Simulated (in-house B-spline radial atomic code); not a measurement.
At IV (At3+): [Ne] 3s2 (3p1/2)2 (3p3/2)3 3d10 4s2 4p6 4d10 (4f5/2)5 (4f7/2)8 5s2 5p6 5d10 6s2 6p4 (with a hole in an inner shell)

Method: Dirac-Kohn-Sham PBE0, spherical fractional occupations, Fermi nucleus of rms radius 5.53912 fm. Calculated with a radial B-spline atomic code at the basis-set limit.

Screening seen three ways: the hydrogenic charge with the same mean radius, Z_r = [3n² - l(l+1)]/(2<r>), the one with the same energy, Z_e = n√(-2ε), and Slater's rules. Values are occupation-weighted means over j. An effective charge above Z reflects the relativistic contraction of the inner shells.

```
shell  electrons   ε (eV)  <r> (bohr)    Z_r    Z_e  Slater
   1s          2   -96022     0.01529  98.10  84.01   84.70
   2s          2   -17556     0.06356  94.40  71.84   80.85
   2p          6   -15156     0.05814  86.00  66.75   80.85
   3s          2  -4387.8      0.1648  81.91  53.87   74.10
   3p          5  -3728.6      0.1655  75.53  49.66   74.10
   3d         10  -2931.6      0.1521  69.01  44.04   64.85
   4s          2  -1101.9      0.3596  66.74  36.00   58.10
   4p          6  -867.14      0.3816  60.28  31.93   58.10
   4d         10   -582.1      0.3985  52.69  26.16   46.85
   4f         13  -282.29      0.4013  44.85  18.22   35.80
   5s          2  -248.04      0.7692  48.75  21.35   29.20
   5p          6  -176.09      0.8592  42.48  17.99   29.20
   5d         10  -88.352       1.039  33.19  12.74   15.85
   6s          2  -55.332       1.749  30.88  12.10    9.95
   6p          4  -37.366       2.095  25.30   9.94    9.95
```

The least bound orbital is 6p3/2 at -35.65 eV, and it is also the most diffuse (<r> = 2.16 bohr). The part-filled 3p shell lies below the filled 6s shell in orbital energy.

For the 1s electron the small component carries 10.6 % of the norm, the zero-frequency Breit interaction raises the level by 387.1 eV, self-energy by 256.1 eV, and vacuum polarisation lowers it by 57.23 eV.

Caution: exact exchange at fractional occupations of open shells leaves self-interaction of up to several eV.

The run behind this took 1.7 s of wall time on one thread (processor not recorded).
